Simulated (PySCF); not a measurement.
# Two-photon absorption: `CC(C#CC#C)=O`, C$_{6}$H$_{4}$O

Geometry:
| atom | x (Å) | y (Å) | z (Å) |
| --- | --- | --- | --- |
| C1 | -2.473 | -2.856 | 0.052 |
| C2 | -1.714 | -1.928 | -0.074 |
| C3 | -0.862 | -0.884 | -0.213 |
| C4 | -0.094 | 0.050 | -0.314 |
| C5 | 0.804 | 1.155 | -0.477 |
| C6 | 1.502 | 1.541 | 0.804 |
| O7 | 0.974 | 1.708 | -1.537 |
| H8 | -3.134 | -3.664 | 0.156 |
| H9 | 2.071 | 0.692 | 1.181 |
| H10 | 0.763 | 1.809 | 1.558 |
| H11 | 2.168 | 2.381 | 0.624 |

Method: TDDFT PBE0/aug-cc-pVDZ excited states, vertical, gas phase (PySCF). Geometry: GFN2-xTB.

**Question.** Give the one- and two-photon strengths of the lowest singlets.

**Answer.** δ for parallel linear polarisation; σ at the peak of a Lorentzian of half width 0.1 eV, single beam; Ω is circular over linear.
```csv
state,E (eV),f,photon λ (nm),δ (au),σ (GM),Ω,main
S1,3.62,0.000,685,<0.1,0.00,–,"HOMO→LUMO 0.86, HOMO−2→LUMO 0.10"
S2,3.93,0.000,631,<0.1,0.00,–,"HOMO−2→LUMO 0.86, HOMO→LUMO 0.11"
S3,4.51,0.071,550,148,1.10,0.70,"HOMO−1→LUMO 0.67, HOMO→LUMO+1 0.26"
S4,5.06,0.000,490,0.18,0.00,1.50,HOMO−1→LUMO+1 0.98
S5,5.74,0.007,432,3.25,0.04,0.90,"HOMO−2→LUMO+1 0.69, HOMO→LUMO+1 0.28"
```

Among these, the strongest one-photon state is S3, the strongest two-photon state S3, with a dipole change of 1.3 D (relaxed, norm of the difference vector).

Time and hardware: the PySCF run behind this (11 atoms in its input) took 40 s of wall time on one thread of Arm Neoverse N1. The host was shared with other jobs, which can slow a run.
